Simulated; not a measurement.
Values are calculated unless marked as measured or tabulated.
Question: These are the eigenvalues of the occupied orbitals of an atom or ion with whole-number occupations (eV). Code: a radial shooting solver on a logarithmic mesh with Libxc functionals. Model: non-relativistic Kohn-Sham, LB94 model potential, spin-polarised, spherical densities, point nucleus.

orbital  eigenvalue
1s down   -112422.9
1s up     -112422.4
2s up     -23487.54
2s down   -23484.43
2p up     -22935.16
2p down   -22934.08
3s up     -9110.514
3s down   -9098.616
3p up     -8855.950
3p down   -8843.130
3d up     -8402.898
3d down   -8389.761

Which element is it, and in what charge state? The configuration may be excited. Open shells, if any, are filled with parallel spins first.

Answer: Z = 95, americium, charge +69: Am69+ in [Ar] 3d8. The list shows which subshells hold electrons but not how many an open one holds; the 1s level, -4131.5 hartree, gives Z - s = 90.9 by -(Z - s)^2/2, which with screening narrows Z to a few neighbours, and the depths of the outer levels then fix element, charge and occupations together.

Cost: the run behind this needed 0.11 s (wall time) on one thread (processor not recorded).
